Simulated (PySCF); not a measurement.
## 17O chemical shifts

- GIAO PBE0/pcSseg-1 shieldings
- PBE0-D3(BJ)/def2-SVP geometry
- run in PySCF
- single conformer, no relativistic terms, no solvent, averaged over atoms made equivalent by symmetry, fast rotation or ring inversion

Shieldings were converted by a linear fit to measured shifts: 17O (scatter 13.4 ppm rms, 14.2 ppm with the 1 outlier that the fit left out vs liquid water, solution or neat liquid). A few per cent of atoms miss by over 2 rms, more outside the fitted compound classes.

Problem. Give the 17O shifts of `[GeH3][O][C@H]1CCCC12CC2`, `CC(C)[O][GeH]1[CH2]C=C[CH2]1`, `C#CCC(C)(C)C[O][GeH3]`, `CC[C@@H]1C=C[C@@H](OC)[GeH2]1`, `C[C@H]1C[C@]2(C[C@@H]2[O][GeH3])C1`, `C/N=C/[C@@H]1CC[O+]([GaH3-])C1`, `CC[C@@H]1C=C[C@H](OC)[GeH2]1`.

Solution. 
```json
{"compound": "[GeH3][O][C@H]1CCCC12CC2", "environment": "oxygen bonded to C, Ge", "δ (ppm)": "11.6"}
{"compound": "CC(C)[O][GeH]1[CH2]C=C[CH2]1", "environment": "oxygen bonded to C, Ge", "δ (ppm)": "26.4"}
{"compound": "C#CCC(C)(C)C[O][GeH3]", "environment": "oxygen bonded to C, Ge", "δ (ppm)": "-31.7"}
{"compound": "CC[C@@H]1C=C[C@@H](OC)[GeH2]1", "environment": "ether oxygen", "δ (ppm)": "-2.0"}
{"compound": "C[C@H]1C[C@]2(C[C@@H]2[O][GeH3])C1", "environment": "oxygen bonded to C, Ge", "δ (ppm)": "-8.1"}
{"compound": "C/N=C/[C@@H]1CC[O+]([GaH3-])C1", "environment": "donor oxygen of a Lewis adduct", "δ (ppm)": "0.3"}
{"compound": "CC[C@@H]1C=C[C@H](OC)[GeH2]1", "environment": "ether oxygen", "δ (ppm)": "-2.3"}
```

Relativistic effects, spin–orbit coupling among them, are left out; they matter for the fourth-row atoms present and their neighbours.

Timing: 7 timed runs behind this (PBE0/pcSseg-1 NMR shielding; inputs of 23 atoms) took 48 s to 1.9 min of wall time each (median 87 s), on one thread of various Arm Neoverse processors. The hosts were shared with other jobs.
